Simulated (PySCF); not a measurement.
Precursor series Zr OCH3-Br. Isolated molecules, 0 K electronic values unless said otherwise. One relaxed conformer stands for each flexible species; it need not be the lowest.

Method: B3LYP-D3(BJ)/def2-TZVP // r2SCAN-D4/def2-SVP (PySCF). B3LYP has the VWN-RPA correlation part, as in Gaussian. 

```
species                                        LUMO (eV)  charge on the central atom (Mulliken) (e)
---------------------------------------------  ---------  -----------------------------------------
0 of 4 OCH3 replaced by Br ([Zr(OCH3)4])               ?                                       1.73
1 of 4 OCH3 replaced by Br ([Zr(OCH3)3(Br)])       -0.48                                       1.65
2 of 4 OCH3 replaced by Br ([Zr(OCH3)2(Br)2])          ?                                       1.54
3 of 4 OCH3 replaced by Br ([Zr(OCH3)(Br)3])       -2.33                                       1.42
4 of 4 OCH3 replaced by Br ([Zr(Br)4])             -3.08                                       1.25
```

Q: Some entries are withheld; supply them.

A: 
- 0 of 4 OCH3 replaced by Br ([Zr(OCH3)4]), LUMO (eV): -0.11
- 2 of 4 OCH3 replaced by Br ([Zr(OCH3)2(Br)2]), LUMO (eV): -1.61
